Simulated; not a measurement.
Reactions of `BC(C)(F)[SiH3]`.

Calculated with an electronic-structure code (gas phase, PBE0-D4/def2-TZVP geometries, no zero-point term in ΔE). CCSD(T)/CBS adds triple-zeta CCSD(T) − MP2 to the extrapolated MP2 energy (def2 sets, frozen cores). This one scheme is used for every species. Functionals use def2-TZVPP. B3LYP here is the variant with VWN-RPA as its local correlation; programs differ in this. For Br, Ge outer-core shells are correlated without core-valence functions, which leaves a few kJ/mol of doubt a bond. Scalar relativity is left out up to krypton. One conformer a species, not always the lowest. Close contacts that the SMILES don't draw, and that count in the energies: Cl···B 2.08 Å in `BC(C)(F)Cl`.

```json
{"reaction": "`BC(C)(F)[SiH3]` + `C#CS[SiH3]` → `CC#CS[SiH3]` + `BC(F)[SiH3]`", "CCSD(T)/CBS(def2) (kcal/mol)": "-4.0"}
{"reaction": "`BC(C)(F)[SiH3]` + HCl → `BC(C)(F)Cl` + SiH₄", "CCSD(T)/CBS(def2) (kcal/mol)": "4.4"}
{"reaction": "`BC(C)(F)[SiH3]` + H₂ → `BC(C)F` + SiH₄", "CCSD(T)/CBS(def2) (kcal/mol)": "?"}
{"reaction": "`BC(C)(F)[SiH3]` + `OC(F)(F)F` → `FC(F)(F)O[SiH3]` + `BC(C)F`", "CCSD(T)/CBS(def2) (kcal/mol)": "-22.3"}
{"reaction": "`BC(C)(F)[SiH3]` + `[NH2][GeH3]` → `B[NH][GeH3]` + `CC(F)[SiH3]`", "CCSD(T)/CBS(def2) (kcal/mol)": "-33.5"}
{"reaction": "`BC(C)(F)[SiH3]` → `BC[SiH2]CF`", "CCSD(T)/CBS(def2) (kcal/mol)": "-10.1"}
{"reaction": "`BC(C)(F)[SiH3]` → `BC(C)F` + `[SiH2]`", "CCSD(T)/CBS(def2) (kcal/mol)": "54.2"}
{"reaction": "`BC(C)(F)[SiH3]` + HBr → `CC(F)([SiH3])Br` + BH₃", "CCSD(T)/CBS(def2) (kcal/mol)": "?"}
{"reaction": "`BC(C)(F)[SiH3]` + `C[SiH2]BO` → `C[SiH2]BO[SiH3]` + `BC(C)F`", "CCSD(T)/CBS(def2) (kcal/mol)": "-21.1"}
{"reaction": "`BC(C)(F)[SiH3]` + `NC(N)=O` → `CNC(N)=O` + `BC(F)[SiH3]`", "CCSD(T)/CBS(def2) (kcal/mol)": "?"}
```

Question: Fill in the missing values. (Best estimate.)

Answer: The calculation gave: `BC(C)(F)[SiH3]` + H₂ → `BC(C)F` + SiH₄: -7.0 kcal/mol; `BC(C)(F)[SiH3]` + HBr → `CC(F)([SiH3])Br` + BH₃: +12.6 kcal/mol; `BC(C)(F)[SiH3]` + `NC(N)=O` → `CNC(N)=O` + `BC(F)[SiH3]`: +7.3 kcal/mol.

Largest T1 diagnostic: 0.014, for `[SiH2]`.

Wall-clock times of runs on species here (2 to 14 atoms): PBE0-D4/def2-TZVPP single point (23 runs), 0.05 to 8 s each on 2 to 4 threads; PBE0-D4/def2-TZVP relaxation (23 runs), 0.15 to 55 s each on 2 to 4 threads, plus one NVIDIA H100 GPU for one of the runs; CCSD(T)/def2-TZVPP single point (23 runs), 0.1 s to 7.9 min each on 2 to 4 threads, plus one NVIDIA H100 GPU for one of the runs; PBE0-D4/def2-TZVP vibrational analysis (19 runs), 0.15 s to 3.2 min each on 2 to 4 threads. They ran on various AMD EPYC and Arm Neoverse processors (where recorded). Some hosts and some GPUs were shared, and the program was a development build.
